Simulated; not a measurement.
Saddle point of CH5AlCl2O, closed shell (CH₃AlCl₂O ([CH3][O][Al]([Cl])[Cl]) + H₂ → AlHCl₂ ([Cl][AlH][Cl]) + CH₄O ([CH3][OH]) (still joined by a long Al–O bond); bonds formed: Al1–H7, O2–H6; bonds broken: H6–H7; bonds weakened to dative contacts: Al1–O2), PBE0-D4/def2-TZVP structure:

| atom | x (Å) | y (Å) | z (Å) |
| --- | --- | --- | --- |
| Al1 | 0.1286 | 1.1496 | 0.8483 |
| O2 | 0.4662 | -0.4245 | 0.0384 |
| C3 | -0.3712 | -1.3399 | -0.6520 |
| Cl4 | -1.7504 | 1.9289 | 0.3542 |
| Cl5 | 0.8794 | 1.4066 | 2.7753 |
| H6 | 1.0871 | 0.5119 | -0.5094 |
| H7 | 1.3154 | 1.5242 | -0.3842 |
| H8 | -1.0830 | -0.8173 | -1.2957 |
| H9 | 0.2505 | -2.0047 | -1.2526 |
| H10 | -0.9226 | -1.9348 | 0.0774 |

Energies are electronic, without zero-point energy. Barriers and step energies count from the start structure reached by relaxing down the imaginary mode; all methods use the PBE0-D4 structures, on which another method's saddle can fall below an end. Basis: def2-TZVPP, with def2-QZVPP for the basis limit; cores frozen in the correlated methods. B3LYP uses VWN-RPA correlation. Extrapolation: Hartree–Fock as exp(−7.88 √X), correlation as X^−2.97.

```
      method  barrier (eV)  step energy (eV)
       SPW92         0.476            -0.122
      PBE-D4         0.729             0.009
     BLYP-D4         0.877             0.078
   r2SCAN-D4             ?             0.009
      B97M-V         0.834            -0.123
     PBE0-D4             ?            -0.069
    B3LYP-D4         0.926             0.006
  r2SCAN0-D4         0.870            -0.053
    BHLYP-D4         1.033            -0.082
CAM-B3LYP-D4         0.918            -0.048
     wB97X-V         0.937            -0.073
     wB97M-V         0.952            -0.056
      B2PLYP         0.954             0.017
    PBE-QIDH         0.901            -0.071
  RPA on PBE             ?            -0.045
          HF         1.325            -0.128
         MP2         0.955             0.014
        CCSD         1.023            -0.064
     CCSD(T)         0.967            -0.044
```

(1) Fill in the withheld barriers. (To be estimated.)

No T1 diagnostic of these runs exceeds 0.011.

Answers

(1) The calculation gives: r2SCAN-D4 0.800; RPA on PBE 0.949; PBE0-D4 0.814 eV. Each is the energy of the saddle less that of the start structure, by the same method.

For comparison, the barrier by CCSD(T) at an estimated basis limit (MP2 extrapolated from triple and quadruple zeta, plus CCSD(T) − MP2 in triple zeta) is 0.973 eV.

Labels in which every atom is bracketed show which atoms are joined, not bond orders.

For scale, one of the runs: CCSD(T)/def2-TZVPP, 258 basis functions, launched by `dft run in.yaml --threads 8 --pin off --events-out ev --progress --plain --max-ram 19148MiB`. Hardware: 8 CPU threads of an AMD EPYC 7R43, shared host. Wall time 76 s; peak host memory 5.6 GiB.
